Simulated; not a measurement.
Results of a calculation; reference values are marked as such.
Species: the lawrencium ion Lr47+. Configuration: [Kr] 4d10 4f9 5f1 (not the ground configuration).

Level of theory: scalar-relativistic Kohn-Sham, MS2 meta-GGA, spin-polarised, spherical densities, finite nucleus; open shells are filled with parallel spins first (spin-orbit coupling, left out, can overturn this in heavy ions); meta-GGA in the generalised Kohn-Sham scheme; Fermi nuclear charge, rms radius 5.95 fm (estimated from 0.836 A^(1/3) + 0.57 fm) (a radial shooting solver on a logarithmic mesh with Libxc functionals).

Energy parts (Ry):
part                        energy
total                  -72216.8315
kinetic                 90381.8527
electron-nucleus      -178973.3336
Hartree                 17365.9792
exchange-correlation     -991.3298

Orbitals (lengths in bohr, moments of r in powers of bohr; r(max) is where P^2 peaks):
[
 {"orbital": "1s down", "occ.": "1", "eigenvalue (Ry)": "-11456.17", "r(max)": "0.006487"},
 {"orbital": "1s up", "occ.": "1", "eigenvalue (Ry)": "-11456.17", "r(max)": "0.006487"},
 {"orbital": "2s up", "occ.": "1", "eigenvalue (Ry)": "-2361.949", "r(max)": "0.04012"},
 {"orbital": "2s down", "occ.": "1", "eigenvalue (Ry)": "-2361.920", "r(max)": "0.04012"},
 {"orbital": "2p up", "occ.": "3", "eigenvalue (Ry)": "-1901.005", "r(max)": "0.03565"},
 {"orbital": "2p down", "occ.": "3", "eigenvalue (Ry)": "-1900.971", "r(max)": "0.03565"},
 {"orbital": "3s up", "occ.": "1", "eigenvalue (Ry)": "-724.5229", "r(max)": "0.1145"},
 {"orbital": "3s down", "occ.": "1", "eigenvalue (Ry)": "-724.0687", "r(max)": "0.1144"},
 {"orbital": "3p up", "occ.": "3", "eigenvalue (Ry)": "-599.2237", "r(max)": "0.1202"},
 {"orbital": "3p down", "occ.": "3", "eigenvalue (Ry)": "-598.6106", "r(max)": "0.1201"},
 {"orbital": "3d up", "occ.": "5", "eigenvalue (Ry)": "-509.8303", "r(max)": "0.09897"},
 {"orbital": "3d down", "occ.": "5", "eigenvalue (Ry)": "-509.2821", "r(max)": "0.09889"},
 {"orbital": "4s up", "occ.": "1", "eigenvalue (Ry)": "-293.8347", "r(max)": "0.2506"},
 {"orbital": "4s down", "occ.": "1", "eigenvalue (Ry)": "-292.9037", "r(max)": "0.2508"},
 {"orbital": "4p up", "occ.": "3", "eigenvalue (Ry)": "-251.3221", "r(max)": "0.2716"},
 {"orbital": "4p down", "occ.": "3", "eigenvalue (Ry)": "-250.4721", "r(max)": "0.2718"},
 {"orbital": "4d up", "occ.": "5", "eigenvalue (Ry)": "-216.3859", "r(max)": "0.2712"},
 {"orbital": "4d down", "occ.": "5", "eigenvalue (Ry)": "-215.4545", "r(max)": "0.2714"},
 {"orbital": "4f up", "occ.": "7", "eigenvalue (Ry)": "-183.8409", "r(max)": "0.2259"},
 {"orbital": "4f down", "occ.": "2", "eigenvalue (Ry)": "-182.6685", "r(max)": "0.2262"},
 {"orbital": "5f up", "occ.": "1", "eigenvalue (Ry)": "-107.7084", "r(max)": "0.5404"},
 {"orbital": "5f down", "occ.": "0", "eigenvalue (Ry)": "-106.9190", "r(max)": "0.5418"}
]

The highest occupied level is 5f up at -1465.4 eV. The electron density at the nucleus is 1.777e+07 e/bohr^3 (large components only). The spin density at the nucleus is -207.1 e/bohr^3 (1s -0.1, 2s -60.7, 3s -598.4, 4s 452.0). Spin moment in Bohr magnetons: 6. The density falls to 0.001 e/bohr^3 at r = 1.15 bohr. Summed over all electrons, <r^2> = 3.009 bohr^2, which gives a Langevin (diamagnetic) susceptibility term of -2.38 x 10^-6 cm^3/mol.

Cost: the run behind this took 6 s on one thread (processor not recorded).
